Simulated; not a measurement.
The numbers below are computed, except where a source is named.
Effect of the nuclear size on neutral mendelevium, [Rn] 5f13 7s2. Level of theory: Dirac Kohn-Sham, PBE, spin-unpolarised, spherical densities, finite nucleus; open shells are shared between the two j in proportion to 2j + 1; Fermi nuclear charge, rms radius 5.89 fm (a radial shooting solver on a logarithmic mesh with Libxc functionals). The rms radius is varied about that value; shifts are against it.

rms radius (fm) = 4.8256: total energy shift (eV) -297; density at nucleus (e/bohr^3) 1.53e+07; 1s1/2 shift (meV) -112000; 2s1/2 shift (meV) -20800; 5p1/2 shift (meV) -35.6; 6s1/2 shift (meV) -71.3; 6p1/2 shift (meV) -0.927; 7s1/2 shift (meV) -2.76; 7p1/2 (empty) shift (meV) 1.99
rms radius (fm) = 5.6387: total energy shift (eV) -72.3; density at nucleus (e/bohr^3) 1.37e+07; 1s1/2 shift (meV) -27100; 2s1/2 shift (meV) -5050; 5p1/2 shift (meV) -8.68; 6s1/2 shift (meV) -17.3; 6p1/2 shift (meV) -0.232; 7s1/2 shift (meV) -0.670; 7p1/2 (empty) shift (meV) 0.484
rms radius (fm) = 5.8921: total energy shift (eV) 0; density at nucleus (e/bohr^3) 1.328e+07; 1s1/2 shift (meV) 0.000; 2s1/2 shift (meV) 0.000; 5p1/2 shift (meV) 0.000; 6s1/2 shift (meV) 0.000; 6p1/2 shift (meV) 0.000; 7s1/2 shift (meV) 0.000; 7p1/2 (empty) shift (meV) 0.000
rms radius (fm) = 6.1985: total energy shift (eV) 88.6; density at nucleus (e/bohr^3) 1.281e+07; 1s1/2 shift (meV) 33200; 2s1/2 shift (meV) 6190; 5p1/2 shift (meV) 10.7; 6s1/2 shift (meV) 21.2; 6p1/2 shift (meV) 0.289; 7s1/2 shift (meV) 0.820; 7p1/2 (empty) shift (meV) -0.593
rms radius (fm) = 6.7347: total energy shift (eV) 247; density at nucleus (e/bohr^3) 1.208e+07; 1s1/2 shift (meV) 92600; 2s1/2 shift (meV) 17200; 5p1/2 shift (meV) 29.8; 6s1/2 shift (meV) 59.0; 6p1/2 shift (meV) 0.820; 7s1/2 shift (meV) 2.28; 7p1/2 (empty) shift (meV) -1.65

Slopes of the eigenvalues against <r^2> in GHz/fm^2, as finite differences over the two radii next to the reference (eigenvalue slopes, not the field-shift constants of lines): 1s1/2 2200000, 2s1/2 410000, 5p1/2 706, 6s1/2 1410, 6p1/2 19.0, 7s1/2 54.4, 7p1/2 (empty) -39.3.

Timing: 5 timed runs behind this took 0.25 s of wall time each, on one thread (processor not recorded).
